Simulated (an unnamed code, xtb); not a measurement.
C3H7In: which of two conformers lies lower

We compare I, `CC[CH2][In]`, a singlet, with II, `CC[CH2][In]`, a singlet. Both are isolated molecules in the gas phase, relaxed with PBE0-D3(BJ)/def2-SVP.

I (Å):

```
atom    x (Å)    y (Å)    z (Å)
   C  -0.0468  -0.7341   0.6774
   C   1.3564  -0.1681   0.4886
   C   1.6496   1.0749   1.3264
  In   3.7420   1.9049   1.0343
   H  -0.2212  -1.6292   0.0576
   H  -0.8109   0.0140   0.4107
   H  -0.2185  -1.0145   1.7293
   H   1.5040   0.0537  -0.5855
   H   2.0900  -0.9639   0.7191
   H   1.5099   0.8526   2.4026
   H   0.9210   1.8755   1.0911
```

II (Å):

```xyz
11

C    -0.6053    0.2040    1.0883
C     0.0012   -0.9600    0.3086
C    -0.3152   -0.9092   -1.1804
In    0.1384    2.2570    0.4477
H    -0.3940    0.1048    2.1702
H    -1.4038   -0.9069   -1.3537
H     0.1072   -1.7669   -1.7268
H     0.0875    0.0059   -1.6519
H     1.0995   -0.9759    0.4401
H    -1.7091    0.1903    0.9961
H    -0.3449   -1.9336    0.7067
```

Energies in hartree; the thermal terms are from PBE0-D3(BJ)/def2-SVP harmonic frequencies (ideal gas, rigid rotor, one conformer each, 400 K, 1 atm) and include the zero-point energy:

```
                              I           II
E, CCSD(T)/def2-SVP  −307.368801  −307.368396
    E, MP2/def2-SVP  −307.295964  −307.295537
  E, MP2/def2-TZVPP  −307.726866  −307.726928
  zero-point energy     0.091340     0.091380
       H(400 K) − E     0.102209     0.102150
       G(400 K) − E     0.046412     0.046593
```

Correct the CCSD(T) difference for the basis set by the MP2 change, then work out ΔE, ΔE₀, ΔH and ΔG for I → II in kcal/mol (1 Eh = 627.51 kcal/mol) and the equilibrium ratio [II]/[I].

1. Differences II − I: CCSD(T) +0.000405, MP2 in the small set +0.000427, MP2 in the large set −0.000062 Eh.
2. ΔE = +0.000405 + (−0.000062 − (+0.000427)) = −0.000084 Eh = −0.05 kcal/mol.
3. ΔE₀ = ΔE + ΔZPE = −0.000084 + (+0.000040) Eh = −0.03 kcal/mol.
4. ΔH = ΔE + (−0.000059) Eh = −0.09 kcal/mol.
5. ΔG = ΔE + (+0.000181) Eh = +0.06 kcal/mol, so ΔS = (ΔH − ΔG)/T = −1.6 J/(mol K).
6. kT = 1.2667 mEh, so K = [II]/[I] = exp(−ΔG/kT) = exp(−0.08) ≈ 0.93.

The two are too close for this level to say which is favoured. An error of 1 kcal/mol in ΔG would change K by a factor of 3.5. Mirror images and further conformers aren't counted.

Other levels gave ΔE = −0.1 (PBE0-D3(BJ)/def2-SVP); +0.6 (HF/def2-SVP); +0.3 (MP2/def2-SVP); +0.3 (CCSD(T)/def2-SVP) kcal/mol. The correlated steps freeze 7 core orbitals; the filled d shell of In is correlated, in a basis made for valence electrons. Atoms past krypton carry core potentials in the def2 sets, without spin–orbit terms. Programs: unnamed code.

Hardware: 14 runs behind this (inputs of 11 atoms), on 2 threads of Arm Neoverse V2. The unnamed code was a development build.
